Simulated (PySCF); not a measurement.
B(Cl)(Me)(Vi), C3H6BCl, SMILES C=CB(C)Cl (B3LYP/def2-SVP optimised geometry):

```
11

B      0.466    -0.146     0.000
Cl     2.249    -0.146     0.000
C     -0.295    -1.521    -0.001
H     -0.960    -1.591     0.879
H      0.373    -2.393     0.001
H     -0.954    -1.592    -0.885
C     -0.230     1.246     0.000
C     -1.566     1.405    -0.004
H      0.393     2.149     0.002
H     -2.040     2.393    -0.004
H     -2.249     0.549    -0.006
```

Method: B3LYP/def2-TZVP (PySCF).

Q: What are the frontier orbital energies and the dipole moment?

A: HOMO-2 -9.27 eV, HOMO-1 -8.11 eV, HOMO -8.02 eV, LUMO -2.07 eV, LUMO+1 0.74 eV; dipole moment 2.02 D.

On the same geometry PBE/def2-TZVP (PySCF) gives HOMO-2 -8.20 eV, HOMO-1 -7.16 eV, HOMO -6.96 eV, LUMO -2.81 eV, LUMO+1 0.22 eV; dipole moment 1.93 D.

Meta-Löwdin charges at B3LYP/def2-TZVP: B1 0.20, Cl2 -0.11, C3 -0.45, H4 0.13, H5 0.12, H6 0.13, C7 -0.20, C8 -0.17, H9 0.12, H10 0.12, H11 0.12.
